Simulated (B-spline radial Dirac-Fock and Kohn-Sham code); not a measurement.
Level of theory: Dirac-Fock (average of configuration) total-energy differences with a finite nucleus, the Breit interaction including its frequency dependence, and self-energy and vacuum-polarisation corrections; a radial B-spline solver. No correlation.

**Question.** Identify the element and charge state from the binding energies below (tabulated ground configuration; the least bound level is included).

```csv
level,binding energy (eV)
1s,51309.0
2s,9447.1
2p1/2,8998.7
3p1/2,2714.2
3d5/2,2210.7
4s,1269.2
4p,1158.0
```

**Answer.** Gd²⁹⁺: Z = 64 with 35 electrons, [Ar] 3d10 4s2 4p5. The hydrogen-like estimate √(E/Ry) = 61.4 for the K level lies 2.6 below Z (screening lowers it, relativity raises it); the outermost level, at 1158.0 eV, points to the charge.

**Question.** An atom or ion in its tabulated ground configuration has these computed binding energies (the last is its least bound level). Which is it?

| level | binding energy (eV) |
| --- | --- |
| 2s | 28986.0 |
| 2p1/2 | 28191.0 |
| 2p3/2 | 23923.2 |
| 3s | 11156.8 |
| 3p1/2 | 10825.7 |
| 3p3/2 | 9716.3 |
| 3d | 9184.5 |

**Answer.** Pu⁷³⁺: Z = 94 with 21 electrons, [Ar] 3d3.

**Question.** Identify the element and charge state from the binding energies below (tabulated ground configuration; the least bound level is included).

| level | binding energy (eV) |
| --- | --- |
| 1s | 129135.4 |
| 2s | 30154.0 |
| 2p1/2 | 29384.5 |
| 3s | 12005.4 |
| 3p | 10951.3 |

**Answer.** Pu⁷⁸⁺: Z = 94 with 16 electrons, [Ne] 3s2 3p4. The hydrogen-like estimate √(E/Ry) = 97.4 for the K level lies 3.4 above Z (screening lowers it, relativity raises it); the outermost level, at 10951.3 eV, points to the charge.

**Question.** An atom or ion in its tabulated ground configuration has these computed binding energies (the last is its least bound level). Which is it?

```
level  binding energy (eV)
   1s              13196.3
   2s               2198.4
2p1/2               2016.2
2p3/2               1974.9
3p1/2                612.7
3p3/2                604.7
   3d                516.2
```

**Answer.** Se¹⁵⁺: Z = 34 with 19 electrons, [Ar] 3d1. The hydrogen-like estimate √(E/Ry) = 31.1 for the K level lies 2.9 below Z; the outermost level, at 516.2 eV, points to the charge.

**Question.** An atom or ion in its tabulated ground configuration has these computed binding energies (the last is its least bound level). Which is it?

```
level  binding energy (eV)
    K              10541.6
   L1               1481.5
   L2               1319.9
   M1                319.3
   M2                263.9
   M3                259.8
 M4,5                173.2
```

**Answer.** Ga⁷⁺: Z = 31 with 24 electrons, [Ar] 3d6. The hydrogen-like estimate √(E/Ry) = 27.8 for the K level lies 3.2 below Z; the outermost level, at 173.2 eV, points to the charge.
